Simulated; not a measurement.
Gas-phase electronic energies from the program, PBE0-D4/def2-TZVP geometries. CCSD(T)/CBS adds triple-zeta CCSD(T) − MP2 to the extrapolated MP2 energy (def2 sets, frozen cores). This one scheme is used for every species. Functionals use def2-TZVPP. B3LYP here is the variant with VWN-RPA as its local correlation; programs differ in this. Each species was taken in one conformer, which may not be the lowest.

Reaction (substitution at a C–C bond): `OC(O)C[SiH3]` + `[OH][AlH][SiH3]` → `[SiH3]C[O][AlH][SiH3]` + `OCO`

```json
{"level": "B3LYP-D4", "ΔE (kcal/mol)": "18.4"}
{"level": "B2PLYP", "ΔE (kcal/mol)": "20.2"}
{"level": "MP2/def2-TZVPP", "ΔE (kcal/mol)": "23.2"}
{"level": "CCSD(T)/def2-TZVPP", "ΔE (kcal/mol)": "21.6"}
{"level": "HF/def2-QZVPP", "ΔE (kcal/mol)": "18.4"}
{"level": "MP2/def2-QZVPP", "ΔE (kcal/mol)": "23.4"}
{"level": "SCS-MP2/def2-QZVPP", "ΔE (kcal/mol)": "21.7"}
{"level": "HF/CBS(def2)", "ΔE (kcal/mol)": "18.4"}
```

(1) What does CCSD(T)/CBS give? (Estimate.)

Largest T1 diagnostic among the species: 0.014.

Results:

(1) Computed: +22.0 kcal/mol. The listed levels differ from it by -3.6, -1.8, 1.2, -0.4, -3.6, 1.4, -0.3, -3.6 kcal/mol.

In def2-TZVPP, CCSD(T) changes the Hartree–Fock value by +3.0 kcal/mol (the triples alone add +0.2 kcal/mol) and MP2 changes it by +4.6 kcal/mol. From PBE to PBE0 (25 % exact exchange), in def2-TZVPP and without D4, ΔE moves by +1.2 kcal/mol.

CCSD(T)/CBS has its own doubt, a few kJ/mol and more with outer-core shells, so smaller differences from it don't rank the levels.

Wall times of runs on species here (7 to 14 atoms): CCSD(T)/def2-QZVPP single point, 3.1 s on one NVIDIA H100 GPU, with 2 threads; CCSD(T)/def2-TZVPP single point (4 runs), 12 s to 18 min each on 2 to 4 threads. They ran on various AMD EPYC and Arm Neoverse processors. The hosts and some GPUs were shared, so the times are rough. The program was a development build.
